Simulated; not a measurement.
Isomers of CH$_{5}$ClOSi$_{2}$, relaxed with PBE0-D4/def2-TZVP; electronic energies, one conformer each and not always the lowest. Functionals use def2-TZVPP; CBS adds triple-zeta CCSD(T) − MP2 to the MP2 limit of def2-TZVPP and def2-QZVPP.

Task: Order them by energy at frozen-core CCSD(T)/CBS, lowest first. (Estimate.)
A. `ClC[SiH]1O[SiH2]1`
B. `Cl[SiH]1CO[SiH2]1`
C. `Cl[SiH2][SiH]1CO1`
D. `O=C[SiH]([SiH3])Cl`

Result: B (0.0 kJ/mol), A (61.3 kJ/mol), C (69.8 kJ/mol), D (93.2 kJ/mol).

Task: How do PBE-D4, B3LYP-D4, MP2/CBS(def2), ωB97M-V place them (kJ/mol, against `Cl[SiH]1CO[SiH2]1`)? (Estimate.)

Result: the program gave:
```tsv
isomer	PBE-D4	B3LYP-D4	MP2/CBS(def2)	ωB97M-V
`Cl[SiH2][SiH]1CO1`	62.7	69.2	70.7	73.3
`ClC[SiH]1O[SiH2]1`	62.1	64.0	59.5	64.8
`O=C[SiH]([SiH3])Cl`	83.9	80.6	105.4	95.5
```

B3LYP here is the variant with VWN-RPA as its local correlation; programs differ in this.

Wall times of runs on species here: CCSD(T)/def2-TZVPP single point (4 runs), 2 to 2.6 min each. They ran on 4 threads of Arm Neoverse V1 or Arm Neoverse V2. Shared hosts; development build.
